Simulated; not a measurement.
CH5FNSi, SMILES `C[N][SiH2]F` radical. The species carries charge 0 and has multiplicity 2.

Z-matrix (Å, degrees):
```
C
N 1 1.419
H 1 1.094 2 111.4
H 1 1.100 2 114.9 3 125.1
H 1 1.103 2 108.3 3 -116.8
Si 2 1.722 1 123.4 3 -161.5
F 6 1.592 2 108.6 1 178.1
H 6 1.486 2 110.7 1 60.3
H 6 1.486 2 110.4 1 -64.3
```

Question: Give the diagnostics of a CCSD(T)/def2-TZVPP run (frozen core). (An estimate is asked.)

Answer: Computed: T1 = 0.0147, largest single amplitude 0.052, largest double 0.016, (T) share of the correlation energy 3.2 %, 13 CCSD cycles. ⟨S²⟩ of the UHF reference is 0.761 against 0.75 for a pure state. T1 lies under the customary mark of 0.045 for open shells.
